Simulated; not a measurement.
All-electron atom: neutral actinium in [Rn] 7s2 7p1 (not the ground configuration). All-electron calculation, scalar-relativistic Kohn-Sham, r2SCAN, spin-polarised, spherical densities, finite nucleus; open shells are filled with parallel spins first (spin-orbit coupling, left out, can overturn this in heavy ions); meta-GGA in the generalised Kohn-Sham scheme; Fermi nuclear charge, rms radius 5.6697 fm. Program: a radial shooting solver on a logarithmic mesh with Libxc functionals. Some entries of the table are withheld. Estimate them.

orbital  occ.  eigenvalue (hartree)  r(max) (bohr)
1s up       1             -3936.450       0.008616
1s down     1             -3936.450       0.008616
2s up       1             -728.0906        0.05078
2s down     1             -728.0905        0.05078
2p up       3             -611.6419        0.04302
2p down     3             -611.6418        0.04302
3s up       1             -182.1559         0.1434
3s down     1             -182.1559         0.1434
3p up       3             -149.4175         0.1454
3p down     3             -149.4174         0.1454
3d up       5             -119.4180         0.1188
3d down     5             -119.4179         0.1188
4s up       1             -45.63889         0.3203
4s down     1             -45.63876         0.3203
4p up       3             -34.88943         0.3406
4p down     3             -34.88931         0.3406
4d up       5             -23.49463         0.3444
4d down     5             -23.49449         0.3444
4f up       7             -11.25664         0.3027
4f down     7             -11.25649         0.3027
5s up       1              -9.89851         0.6750
5s down     1              -9.89814         0.6750
5p up       3              -6.66011         0.7484
5p down     3              -6.65990         0.7485
5d up       5              -3.09616         0.8559
5d down     5              -3.09579         0.8559
6s up       1                   (1)          1.468
6s down     1                   (2)          1.468
6p up       3              -0.84560          1.743
6p down     3              -0.84536          1.744
7s up       1              -0.19276          3.778
7s down     1              -0.17956          3.679
7p up       1                   (3)          4.997
7p down     0                   (4)          4.696

Answer. 
(1) 6s up eigenvalue (hartree): -1.61836
(2) 6s down eigenvalue (hartree): -1.61655
(3) 7p up eigenvalue (hartree): -0.08089
(4) 7p down eigenvalue (hartree): -0.04873

Run time: the run behind this took 0.24 s on one thread (processor not recorded).
